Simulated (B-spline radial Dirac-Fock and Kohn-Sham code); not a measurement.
**Auger decay of the 3p3/2 hole in Lr³⁺**

System: the Lr³⁺ ion, [Rn] 5f14.

These are calculated numbers from a radial finite-basis atomic code; the model is independent-particle radiative and Coulomb Auger rates from relativistic LDA hole-state orbitals, with Dirac-Fock energies. Kinetic energies are configuration averages from the vacuum level; the two-hole energies are estimated from single-hole states.

```csv
transition,kinetic energy (eV),width (meV),share (%)
M3-M5N6,224.4,3100,24.7
M3-M5N7,248.9,3750,29.9
M3-M5O1,409.5,367,2.9
M3-M5O2,500.3,412,3.3
M3-M5O3,619.9,351,2.8
M3-M5O6,926.2,233,1.9
M3-M5O7,929.3,261,2.1
M3-N3N5,3158.3,289,2.3
M3-N3N7,3612.6,259,2.1
M3-N6N7,4454.9,280,2.2
```

Coster-Kronig rates are the weakest part of this model and often come out 1.5 to 2.5 times too large. The listed channels hold 74 % of the non-radiative rate. Summed by principal shells, of 12.5 eV in all: MMN 54.6 %, MMO 18.5 %, MNN 18.4 %, MNO 5.6 %, MMP 1.9 %, MOO 0.4 %.
